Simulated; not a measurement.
Values are calculated unless marked as measured or tabulated.
Species: Zr IV. Configuration: [Kr] 4d0.75 5s0.25 (fractional occupations, a model configuration). Level of theory: Dirac Kohn-Sham, B86b exchange with PBE correlation, spin-unpolarised, spherical densities, finite nucleus; open shells fill j = l - 1/2 first; Fermi nuclear charge, rms radius 4.2694 fm (a radial shooting solver on a logarithmic mesh with Libxc functionals).

Normalised radial functions P(r) = r R(r) (large component), r in bohr:

r	3d5/2	5s1/2
0.004555	0.0001	0.0469
0.005261	0.0002	0.0522
0.006075	0.0003	0.0577
0.007016	0.0004	0.0635
0.008103	0.0007	0.0694
0.009358	0.0010	0.0752
0.01081	0.0015	0.0806
0.01248	0.0023	0.0853
0.01441	0.0034	0.0890
0.01665	0.0051	0.0909
0.01907	0.0074	0.0908
0.02203	0.0109	0.0879
0.02544	0.0160	0.0813
0.02938	0.0235	0.0705
0.03393	0.0341	0.0548
0.03918	0.0491	0.0339
0.04525	0.0701	0.0079
0.05226	0.0991	-0.0226
0.06036	0.1384	-0.0559
0.0697	0.1908	-0.0896
0.0805	0.2590	-0.1200
0.09297	0.3458	-0.1426
0.1074	0.4530	-0.1522
0.123	0.5736	-0.1452
0.1421	0.7199	-0.1174
0.1641	0.8806	-0.0678
0.1895	1.0472	0.0002
0.2188	1.2072	0.0785
0.2527	1.3457	0.1543
0.2919	1.4459	0.2118
0.3371	1.4923	0.2349
0.3893	1.4743	0.2119
0.4496	1.3897	0.1392
0.5192	1.2452	0.0243
0.5996	1.0560	-0.1138
0.6925	0.8435	-0.2472
0.7933	0.6424	-0.3406
0.9162	0.4491	-0.3783
1.058	0.2900	-0.3349
1.222	0.1710	-0.2077
1.411	0.0909	-0.0135
1.63	0.0430	0.2141
1.882	0.0178	0.4323
2.174	0.0063	0.5998
2.511	0.0019	0.6869
2.899	0.0005	0.6824
3.348	0.0001	0.5971
3.867	0.0000	0.4609
4.43	0.0000	0.3197
5.117	0.0000	0.1887
5.909	0.0000	0.0949
6.824	0.0000	0.0399
7.881	0.0000	0.0137
9.102	0.0000	0.0037
10.51	0.0000	0.0008

3d5/2: eigenvalue -202.50 eV, 0 radial nodes, <r> = 0.454 bohr, 90 % of the charge inside 0.730 bohr. 5s1/2: eigenvalue -24.708 eV, 4 radial nodes at r = 0.0471, 0.189, 0.533, 1.42 bohr, <r> = 2.91 bohr, 90 % of the charge inside 4.14 bohr.

The calculation behind this took 0.17 s of wall time on one thread of Arm Neoverse N1. The host was shared, so the time is rough.
